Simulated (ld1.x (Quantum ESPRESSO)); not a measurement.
lead (Pb): what ld1.x (Quantum ESPRESSO) 7.5 does with a changed input

Command:

```bash
ld1.x < Pb.in > Pb.out
```

Input:

```
&input
   title='Pb', zed=82., rel=3, dft='PBESOL', iswitch=3,
   config='[Xe] 4f14 5d10 6s2 6p2',
   nld=3, rlderiv=3.15, eminld=-4.0, emaxld=5.0, deld=0.02
 /
 &inputp
   pseudotype=2, tm=.true., lloc=-1, rcloc=2.05,
   nlcc=.true., new_core_ps=.true., rcore=1.85,
   file_pseudopw='Pb.UPF', file_wfcaegen='ae.wfc', file_wfcncgen='nc.wfc', file_beta='beta', file_chi='chi'
 /
3
6S  1  0   2.00   0.00  2.05  2.05  0.0
6P  2  1   2.00   0.00  2.90  2.90  0.0
5D  3  2  10.00   0.00  2.10  2.10  0.0
 &test
   configts(1)='5d10 6s2 6p2'
 /
```

Output:

```
Program LD1 v.7.5

 %%%%%%%%%%%%%%%%%%%%%%%%%%%%%%%%%%%%%%%%%%%%%%%%%%%%%%%%%%%%%%%%%%%%%%%%%%%%%%
     Error in routine ld1_readin (1):
     wrong rel
 %%%%%%%%%%%%%%%%%%%%%%%%%%%%%%%%%%%%%%%%%%%%%%%%%%%%%%%%%%%%%%%%%%%%%%%%%%%%%%

     stopping ...
```

Task: This input was made by a single change from one that runs to its end. What was changed?

Result: The change: rel changed from 1 to 3. The program refuses the input: "ld1_readin: wrong rel".
